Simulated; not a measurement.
Gas-phase electronic energies from the program, PBE0-D4/def2-TZVP geometries. CBS: MP2 limit from def2 TZ/QZ plus the TZ coupled-cluster correction, frozen cores. This one scheme is used for every species. DFT in def2-TZVPP. B3LYP here is the variant with VWN-RPA as its local correlation; programs differ in this. HSE06 is defined as in plane-wave codes. Scalar relativity is left out up to krypton. One conformer a species, not always the lowest.

`[OH][Zn][SiH3]` + H₂S → `[OH][Zn][SH]` + SiH₄  (cleavage of the Zn–Si bond)

| level | ΔE (kcal/mol) | difference from CCSD(T)/CBS |
| --- | --- | --- |
| LDA (SPW92) | -10.8 | 3.9 |
| PBE-D4 | -11.0 | 3.7 |
| revPBE-D4 | -11.3 | 3.4 |
| BLYP-D4 | -12.0 | 2.7 |
| r2SCAN-D4 | -13.3 | 1.4 |
| B97M-V | -12.9 | 1.8 |
| PBE0-D4 | -12.4 | 2.3 |
| B3LYP-D4 | -13.1 | 1.6 |
| r2SCANh-D4 | -13.6 | 1.1 |
| r2SCAN0-D4 | -14.0 | 0.7 |
| HSE06-D4 | -12.5 | 2.2 |
| BHLYP-D4 | -14.9 | -0.2 |
| CAM-B3LYP-D4 | -13.7 | 1.0 |
| ωB97X-V | -13.9 | 0.8 |
| ωB97M-V | -13.4 | 1.3 |
| B2PLYP | -14.2 | 0.5 |
| PBE-QIDH | -14.5 | 0.2 |
| PBE | -11.0 | 3.7 |
| revPBE | -11.1 | 3.6 |
| BLYP | -12.0 | 2.7 |
| r2SCAN | -13.3 | 1.4 |
| PBE0 | -12.5 | 2.2 |
| B3LYP | -13.1 | 1.6 |
| r2SCAN0 | -14.0 | 0.7 |
| HSE06 | -12.5 | 2.2 |
| BHLYP | -15.0 | -0.3 |
| CAM-B3LYP | -13.7 | 1.0 |
| LC-ωPBE | -13.4 | 1.3 |
| RPA@PBE/def2-TZVPP | -13.8 | 0.9 |
| HF/def2-SVP | -16.1 | -1.4 |
| MP2/def2-SVP | -13.7 | 1.0 |
| HF/def2-TZVPP | -18.2 | -3.5 |
| MP2/def2-TZVPP | -15.6 | -0.9 |
| SCS-MP2/def2-TZVPP | -15.8 | -1.1 |
| CCSD/def2-TZVPP | -14.5 | 0.2 |
| CCSD(T)/def2-TZVPP | -14.2 | 0.5 |
| HF/def2-QZVPP | -18.6 | -3.9 |
| MP2/def2-QZVPP | -16.0 | -1.3 |
| SCS-MP2/def2-QZVPP | -16.2 | -1.5 |
| MP2/CBS(def2) | -16.1 | -1.4 |
| CCSD(T)/CBS | -14.7 | 0 |

Largest T1 diagnostic among the species: 0.016.

In def2-TZVPP, CCSD(T) changes the Hartree–Fock value by +3.9 kcal/mol (the triples alone add +0.3 kcal/mol) and MP2 by +2.6 kcal/mol. Leaving LDA and LC-ωPBE aside and taking each functional with its dispersion term where it has one, the values spread over 3.9 kcal/mol, from BHLYP-D4 to PBE-D4.

Wall-clock times of runs on species here (3 to 7 atoms): CCSD(T)/def2-SVP single point (2 runs), 0.15 s each; PBE0-D4/def2-TZVPP single point (4 runs), 0.25 to 4.7 s each; B3LYP-D4/def2-TZVPP single point (4 runs), 0.25 to 6.5 s each; LC-wPBE/def2-TZVPP single point (2 runs), 2.2 to 3.8 s each; BHLYP-D4/def2-TZVPP single point (4 runs), 0.5 to 75 s each; PBE0-D4/def2-TZVP vibrational analysis (4 runs), 2.9 s to 2.5 min each. They ran on 2 threads of AMD EPYC 7R13 or AMD EPYC 7R43 (where recorded). Some hosts were shared, so the times are rough. The program was a development build.
